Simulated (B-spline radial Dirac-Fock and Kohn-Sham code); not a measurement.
Elastic scattering of 72.2 eV electrons by the Ra atom

Model: relativistic (Dirac) partial waves in the static field of the Dirac-Fock atom with Furness-McCarthy exchange, without polarisation or absorption potentials. Program: a B-spline atomic structure program. Below a few hundred eV the neglected polarisation potential matters, most of all at small angles.

The run's input, task.json:

```json
{"items": [{
  "Z": 88,
  "q": 0,
  "cfg": [[1, 0, 2], [2, 0, 2], [2, 1, 6], [3, 0, 2], [3, 1, 6], [3, 2, 10], [4, 0, 2], [4, 1, 6], [4, 2, 10], [4, 3, 14], [5, 0, 2], [5, 1, 6], [5, 2, 10], [6, 0, 2], [6, 1, 6], [7, 0, 2]],
  "A": 226,
  "rrms": 5.7211,
  "do": "elastic",
  "energies": [[72.2, 0]],
  "theta": [0, 10, 20, 30, 40, 50, 60, 70, 80, 90, 100, 110, 120, 130, 140, 150, 160, 170, 180]
}]}
```

Run with: `python xray2_run.py task.json out`

| θ (°) | dσ/dΩ (a₀²/sr) | Sherman function |
| --- | --- | --- |
| 0 | 236 | 0.000 |
| 10 | 99.3 | 0.002 |
| 20 | 10.0 | -0.024 |
| 30 | 1.55 | -0.181 |
| 40 | 3.04 | 0.026 |
| 50 | 2.45 | 0.150 |
| 60 | 0.997 | 0.372 |
| 70 | 0.664 | 0.234 |
| 80 | 1.09 | -0.100 |
| 90 | 1.22 | -0.228 |
| 100 | 1.17 | -0.246 |
| 110 | 1.60 | -0.101 |
| 120 | 2.17 | 0.001 |
| 130 | 1.74 | 0.056 |
| 140 | 0.468 | 0.162 |
| 150 | 0.328 | -0.077 |
| 160 | 2.84 | -0.038 |
| 170 | 6.69 | -0.014 |
| 180 | 8.56 | 0.000 |

Question: What integrated cross sections go with this distribution?

Answer: The total elastic cross section is 45.5 a₀², the first transport cross section 20.1 a₀² and the second, weighted with (3/2) sin²θ, 18.8 a₀². The mean deflection is ⟨1 − cos θ⟩ = 0.441, and 22 % of the collisions scatter beyond 90°.

On this grid of angles the cross section has minima near 30°, 70°, 100°, 150°, from interference among the few low partial waves with large phase shifts.

Phase shifts modulo π (rad) for κ = −1 to −5: -0.153, 0.404, 0.581, -0.099, 1.374.

Values without a named source are computed, but for edge energies of neutral atoms, which are taken from tables.
